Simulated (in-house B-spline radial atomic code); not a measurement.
Inner levels of roentgenium as electrons are removed. A shift is the extra binding of the orbital against the neutral atom ([Rn] 5f14 6d10 7s1). Computed with a radial B-spline atomic code at the basis-set limit: non-relativistic Hartree-Fock, average of the configuration, point nuclei.

For ions that NIST doesn't list, the configuration is carried over from the isoelectronic series.

This level leaves out relativity, spin-orbit splitting included, which matters for heavy ions.

```json
{"ion": "Rg42+", "configuration": "[Xe] 4f14 5d1", "shift of 2p (eV)": "1502.22", "shift of 3d (eV)": "1479.1", "shift of 4f (eV)": "1418.72", "radius of 2p (bohr)": "0.047601", "radius of 3d (bohr)": "0.11254", "radius of 4f (bohr)": "0.24669", "Σ<r²> (bohr²)": "5.5377", "change of density at nucleus (bohr⁻³)": "492.28"}
{"ion": "Rg43+", "configuration": "[Xe] 4f14", "shift of 2p (eV)": "1562.5", "shift of 3d (eV)": "1536.74", "shift of 4f (eV)": "1472.32", "radius of 2p (bohr)": "0.0476", "radius of 3d (bohr)": "0.11252", "radius of 4f (bohr)": "0.24631", "Σ<r²> (bohr²)": "5.2003", "change of density at nucleus (bohr⁻³)": "548.89"}
{"ion": "Rg44+", "configuration": "[Kr] 4d10 4f14 5s2 5p5", "shift of 2p (eV)": "1623.53", "shift of 3d (eV)": "1595.06", "shift of 4f (eV)": "1526.83", "radius of 2p (bohr)": "0.047598", "radius of 3d (bohr)": "0.1125", "radius of 4f (bohr)": "0.24594", "Σ<r²> (bohr²)": "4.8792", "change of density at nucleus (bohr⁻³)": "609.51"}
{"ion": "Rg45+", "configuration": "[Kr] 4d10 4f14 5s2 5p4", "shift of 2p (eV)": "?", "shift of 3d (eV)": "?", "shift of 4f (eV)": "?", "radius of 2p (bohr)": "?", "radius of 3d (bohr)": "?", "radius of 4f (bohr)": "?", "Σ<r²> (bohr²)": "?", "change of density at nucleus (bohr⁻³)": "?"}
{"ion": "Rg46+", "configuration": "[Kr] 4d10 4f14 5s2 5p3", "shift of 2p (eV)": "1747.31", "shift of 3d (eV)": "1713.23", "shift of 4f (eV)": "1637.1", "radius of 2p (bohr)": "0.047594", "radius of 3d (bohr)": "0.11245", "radius of 4f (bohr)": "0.24518", "Σ<r²> (bohr²)": "4.2529", "change of density at nucleus (bohr⁻³)": "733.59"}
{"ion": "Rg47+", "configuration": "[Kr] 4d10 4f14 5s2 5p2", "shift of 2p (eV)": "1810.07", "shift of 3d (eV)": "1773.07", "shift of 4f (eV)": "1692.87", "radius of 2p (bohr)": "0.047592", "radius of 3d (bohr)": "0.11243", "radius of 4f (bohr)": "0.24479", "Σ<r²> (bohr²)": "3.9475", "change of density at nucleus (bohr⁻³)": "797.02"}
{"ion": "Rg48+", "configuration": "[Kr] 4d10 4f14 5s2 5p1", "shift of 2p (eV)": "1873.41", "shift of 3d (eV)": "1833.42", "shift of 4f (eV)": "1749.05", "radius of 2p (bohr)": "0.04759", "radius of 3d (bohr)": "0.1124", "radius of 4f (bohr)": "0.2444", "Σ<r²> (bohr²)": "3.6471", "change of density at nucleus (bohr⁻³)": "861.4"}
{"ion": "Rg49+", "configuration": "[Kr] 4d10 4f14 5s2", "shift of 2p (eV)": "1937.32", "shift of 3d (eV)": "1894.28", "shift of 4f (eV)": "1805.65", "radius of 2p (bohr)": "0.047588", "radius of 3d (bohr)": "0.11238", "radius of 4f (bohr)": "0.24401", "Σ<r²> (bohr²)": "3.3516", "change of density at nucleus (bohr⁻³)": "926.71"}
{"ion": "Rg50+", "configuration": "[Kr] 4d10 4f14 5s1", "shift of 2p (eV)": "?", "shift of 3d (eV)": "?", "shift of 4f (eV)": "?", "radius of 2p (bohr)": "?", "radius of 3d (bohr)": "?", "radius of 4f (bohr)": "?", "Σ<r²> (bohr²)": "?", "change of density at nucleus (bohr⁻³)": "?"}
{"ion": "Rg51+", "configuration": "[Kr] 4d10 4f14", "shift of 2p (eV)": "2065.7", "shift of 3d (eV)": "2017.28", "shift of 4f (eV)": "1920.4", "radius of 2p (bohr)": "0.047584", "radius of 3d (bohr)": "0.11233", "radius of 4f (bohr)": "0.24322", "Σ<r²> (bohr²)": "2.7818", "change of density at nucleus (bohr⁻³)": "-1703.93"}
{"ion": "Rg52+", "configuration": "[Kr] 4d10 4f13", "shift of 2p (eV)": "2172.58", "shift of 3d (eV)": "2122.61", "shift of 4f (eV)": "2011.16", "radius of 2p (bohr)": "0.047585", "radius of 3d (bohr)": "0.11226", "radius of 4f (bohr)": "0.24153", "Σ<r²> (bohr²)": "2.6873", "change of density at nucleus (bohr⁻³)": "-1612.37"}
{"ion": "Rg53+", "configuration": "[Kr] 4d10 4f12", "shift of 2p (eV)": "2280.88", "shift of 3d (eV)": "2229.23", "shift of 4f (eV)": "2102.92", "radius of 2p (bohr)": "0.047586", "radius of 3d (bohr)": "0.11218", "radius of 4f (bohr)": "0.23986", "Σ<r²> (bohr²)": "2.5953", "change of density at nucleus (bohr⁻³)": "-1518.75"}
{"ion": "Rg54+", "configuration": "[Kr] 4d10 4f11", "shift of 2p (eV)": "?", "shift of 3d (eV)": "?", "shift of 4f (eV)": "?", "radius of 2p (bohr)": "?", "radius of 3d (bohr)": "?", "radius of 4f (bohr)": "?", "Σ<r²> (bohr²)": "?", "change of density at nucleus (bohr⁻³)": "?"}
{"ion": "Rg55+", "configuration": "[Kr] 4d10 4f10", "shift of 2p (eV)": "2501.75", "shift of 3d (eV)": "2446.31", "shift of 4f (eV)": "2289.39", "radius of 2p (bohr)": "0.047588", "radius of 3d (bohr)": "0.11203", "radius of 4f (bohr)": "0.23662", "Σ<r²> (bohr²)": "2.4183", "change of density at nucleus (bohr⁻³)": "-1325.21"}
{"ion": "Rg56+", "configuration": "[Kr] 4d10 4f9", "shift of 2p (eV)": "2614.32", "shift of 3d (eV)": "2556.76", "shift of 4f (eV)": "2384.1", "radius of 2p (bohr)": "0.047589", "radius of 3d (bohr)": "0.11194", "radius of 4f (bohr)": "0.23503", "Σ<r²> (bohr²)": "2.3331", "change of density at nucleus (bohr⁻³)": "-1225.33"}
{"ion": "Rg57+", "configuration": "[Kr] 4d10 4f8", "shift of 2p (eV)": "2728.29", "shift of 3d (eV)": "2668.47", "shift of 4f (eV)": "2479.79", "radius of 2p (bohr)": "0.04759", "radius of 3d (bohr)": "0.11186", "radius of 4f (bohr)": "0.23348", "Σ<r²> (bohr²)": "2.2499", "change of density at nucleus (bohr⁻³)": "-1123.38"}
{"ion": "Rg58+", "configuration": "[Kr] 4d10 4f7", "shift of 2p (eV)": "2843.68", "shift of 3d (eV)": "2781.44", "shift of 4f (eV)": "2576.46", "radius of 2p (bohr)": "0.047591", "radius of 3d (bohr)": "0.11177", "radius of 4f (bohr)": "0.23195", "Σ<r²> (bohr²)": "2.1689", "change of density at nucleus (bohr⁻³)": "-1019.32"}
{"ion": "Rg59+", "configuration": "[Kr] 4d10 4f6", "shift of 2p (eV)": "2960.47", "shift of 3d (eV)": "2895.66", "shift of 4f (eV)": "2674.09", "radius of 2p (bohr)": "0.047592", "radius of 3d (bohr)": "0.11168", "radius of 4f (bohr)": "0.23044", "Σ<r²> (bohr²)": "2.0898", "change of density at nucleus (bohr⁻³)": "-913.2"}
```

Question: Fill in the row of Rg45+.

Answer: shift of 2p (eV): 1685.13; shift of 3d (eV): 1653.89; shift of 4f (eV): 1581.75; radius of 2p (bohr): 0.047596; radius of 3d (bohr): 0.11247; radius of 4f (bohr): 0.24556; Σ<r²> (bohr²): 4.5634; change of density at nucleus (bohr⁻³): 671.08.

Question: Fill in the row of Rg50+.

Answer: shift of 2p (eV): 2001.24; shift of 3d (eV): 1955.54; shift of 4f (eV): 1862.83; radius of 2p (bohr): 0.047586; radius of 3d (bohr): 0.11236; radius of 4f (bohr): 0.24362; Σ<r²> (bohr²): 3.0645; change of density at nucleus (bohr⁻³): -374.21.

Question: Fill in the row of Rg54+.

Answer: shift of 2p (eV): 2390.61; shift of 3d (eV): 2337.14; shift of 4f (eV): 2195.66; radius of 2p (bohr): 0.047587; radius of 3d (bohr): 0.11211; radius of 4f (bohr): 0.23822; Σ<r²> (bohr²): 2.5057; change of density at nucleus (bohr⁻³): -1423.01.

Cost: 19 timed runs behind this needed 0.05 to 0.22 s of wall time each (median 0.08 s), on one thread (processor not recorded).
